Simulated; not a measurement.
Stepwise reaction of `C[O][GaH2]` with water, as a gas-phase model of exchange steps in deposition or etching. ΔE in kJ/mol.

Isolated molecules relaxed with PBE0-D4/def2-TZVP; ΔE leaves out vibrations. CCSD(T)/CBS adds triple-zeta CCSD(T) − MP2 to the extrapolated MP2 energy (def2 sets, frozen cores). This one scheme is used for every species. Functionals use def2-TZVPP. B3LYP here is the variant with VWN-RPA as its local correlation; programs differ in this. For Ga outer-core shells are correlated without core-valence functions, which leaves a few kJ/mol of doubt a bond. Scalar relativity is left out up to krypton. Each species was taken in one conformer, which may not be the lowest.

```tsv
step	reaction	PBE-D4	B3LYP-D4	ωB97M-V	CCSD(T)/CBS
2	`C[O][GaH][OH]` + H₂O → `C[O][Ga]([OH])[OH]` + H₂	-24.8	-27.6	-25.6	-29.0
```

Problem. Give the row of step 1, `C[O][GaH2]` + H₂O → `C[O][GaH][OH]` + H₂. (Estimate.)

Solution. The program gave:
```
step                                   reaction  PBE-D4  B3LYP-D4  ωB97M-V  CCSD(T)/CBS
   1  `C[O][GaH2]` + H₂O → `C[O][GaH][OH]` + H₂   -41.1     -43.3    -41.3        -44.6
```

Problem. By hand: ΔE of the 2 steps together at CCSD(T)/CBS.

Solution. (-44.6) + (-29.0) = -73.6 kJ/mol, or -36.8 kJ/mol a step.

In ΔE each step is higher than the one before. All are downhill at CCSD(T)/CBS. PBE-D4 differs from CCSD(T)/CBS by 3.5 to 4.2 kJ/mol a step. Isolated molecules leave out the surface, adducts and barriers. Largest T1 diagnostic: 0.015.

Wall times of runs on species here (2 to 10 atoms): PBE-D4/def2-TZVPP single point (5 runs), 0.1 to 3.9 s each on 2 threads; PBE0-D4/def2-TZVP vibrational analysis (4 runs), 0.15 s to 2.7 min each on 2 threads, plus one NVIDIA H100 GPU for one of the runs. The processor was AMD EPYC 7R13 (where recorded). Some hosts and some GPUs were shared with other jobs. The program was a development build.
